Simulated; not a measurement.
Results of a calculation; reference values are marked as such.
All-electron atom: the mendelevium ion Md98+ in [He] 2s1 (the NIST ground configuration). Code: a radial shooting solver on a logarithmic mesh with Libxc functionals. Model: scalar-relativistic Kohn-Sham, BLYP, spin-polarised, spherical densities, finite nucleus; open shells are filled with parallel spins first (spin-orbit coupling, left out, can overturn this in heavy ions); Fermi nuclear charge, rms radius 5.89 fm (estimated from 0.836 A^(1/3) + 0.57 fm).

Unscreened Slater integrals over Kohn-Sham orbitals (cm^-1). They are taken over the spin-up orbitals. Empty in this configuration: 2p.

integral        value
F0(2s,2s)     4168800
F0(2s,1s)     6008300
G0(2s,1s)      689840
F0(2s,2p)     4254000
G1(2s,2p)     2485300
F0(1s,1s)  1.8072e+07
F0(1s,2p)     6061300
G1(1s,2p)     1158300
F0(2p,2p)     4423300
F2(2p,2p)     2078700

Timing: the run behind this needed 0.06 s (wall time) on one thread (processor not recorded).
